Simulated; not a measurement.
C2H5BO, SMILES `OC1BC1`. The species carries charge 0 and has multiplicity 1.

| atom | x (Å) | y (Å) | z (Å) |
| --- | --- | --- | --- |
| O1 | -0.129 | -1.711 | -0.008 |
| C2 | -0.325 | -0.381 | -0.386 |
| B3 | 0.851 | 0.538 | -0.695 |
| C4 | 0.003 | 0.799 | 0.546 |
| H5 | -0.818 | -1.946 | 0.621 |
| H6 | -1.245 | -0.190 | -0.946 |
| H7 | 1.861 | 0.747 | -1.277 |
| H8 | 0.564 | 0.591 | 1.460 |
| H9 | -0.763 | 1.553 | 0.685 |

**Question.** What are the harmonic wavenumbers in cm⁻¹ at PBE0-D4/def2-TZVP (finite differences of forces, unscaled)? (Best estimate.)

**Answer.** The program gave: 236, 287, 373, 473, 664, 734, 830, 907, 934, 987, 1079, 1138, 1221, 1260, 1367, 1450, 2736, 3069, 3096, 3201, 3828.

**Question.** Is this a minimum?

**Answer.** Yes, all 21 modes are real.

**Question.** Give the ideal-gas thermochemistry at 298.15 K and 1 bar (rigid rotor, harmonic oscillator; point group C1, symmetry number 1).

**Answer.** Zero-point energy 178.7 kJ/mol; H(298) − E = 194.0 kJ/mol; entropy 285.0 J/(mol·K), of which translation 159.0, rotation 98.7, vibration 27.2; G(298) − E = 109.0 kJ/mol.

**Question.** And at 400, 500, 600, 800 and 1000 K?

**Answer.** 
| T (K) | H − E (kJ/mol) | S (J/mol/K) | G − E (kJ/mol) |
| --- | --- | --- | --- |
| 400 | 203.1 | 311.2 | 78.6 |
| 500 | 213.8 | 334.9 | 46.3 |
| 600 | 225.8 | 356.9 | 11.7 |
| 800 | 253.1 | 396.0 | -63.7 |
| 1000 | 283.4 | 429.7 | -146.4 |

Wall times of runs on this molecule (9 atoms): PBE0-D4/def2-TZVP relaxation, 24 s; PBE0-D4/def2-TZVP vibrational analysis, 1.7 min. They ran on 2 threads of Arm Neoverse V1. The hosts were shared, so the times are rough. The program was a development build.
